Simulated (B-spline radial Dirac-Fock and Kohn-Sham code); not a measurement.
**Compton profile of Lr⁷⁶⁺**

System: lawrencium as Lr⁷⁶⁺ in the configuration [Ar] 3d9.

The run's input, task.json:

```json
{"items": [{
  "Z": 103,
  "q": 76,
  "cfg": [[1, 0, 2], [2, 0, 2], [2, 1, 6], [3, 0, 2], [3, 1, 6], [3, 2, 9]],
  "A": 266,
  "rrms": 5.9465,
  "do": ["scatter"],
  "s": [0.0, 0.07, 0.08, 0.1, 0.13, 0.16, 0.2, 0.24, 0.3, 0.38, 0.47, 0.58, 0.72, 0.89, 1.11, 1.38, 1.72, 2.13, 2.65, 3.29, 4.09, 5.09, 6.32],
  "pz": [0, 0.1, 0.14, 0.21, 0.29, 0.42, 0.61, 0.87, 1.2, 1.8, 2.6, 3.7, 5.3, 7.6, 11.0, 16.0, 22.0, 32.0, 46.0, 66.0, 94.0],
  "hv_scatter": [1000, 5000, 8047.8, 10000, 17479.3, 20000, 30000, 50000]
}]}
```

Launch: `python xray_run.py task.json out`

Level of theory: the impulse approximation on Dirac-Fock densities; a B-spline atomic structure program. pz is in atomic units of momentum; subshell profiles are per electron, for a selection of subshells; open shells are spread over both j values by their weights.

```
 pz   J total   J 2s1/2   J 3p3/2   J 3d5/2
  0    0.5908    0.0222    0.0313    0.0209
1.2    0.5892    0.0222    0.0313    0.0209
1.8    0.5871    0.0221    0.0313    0.0209
2.6    0.5830    0.0219    0.0312    0.0209
3.7    0.5750    0.0216    0.0311    0.0209
5.3    0.5582    0.0209    0.0304    0.0209
7.6    0.5234    0.0197    0.0281    0.0208
 11    0.4535    0.0173    0.0218    0.0199
 16    0.3361    0.0132    0.0109    0.0166
 22    0.2191   0.00849   0.00342    0.0107
 32    0.1093   0.00330   0.00153   0.00364
 46   0.04744  0.000839   0.00119  0.000661
 66   0.01865  0.000514  0.000405  6.82e-05
 94  0.007393  0.000434  7.78e-05  4.96e-06
```

J(0) = 0.5908. The 3p3/2 subshell gives the largest part, 21 %.

Mean momentum ⟨p⟩ by subshell (a.u.): 1s1/2 142, 2s1/2 50.2, 2p1/2 64.4, 2p3/2 47.5, 3s1/2 25.0, 3p1/2 29.5, 3p3/2 24.7, 3d3/2 29.4, 3d5/2 28.0.

Values without a named source are computed, but for edge energies of neutral atoms, which are taken from tables.
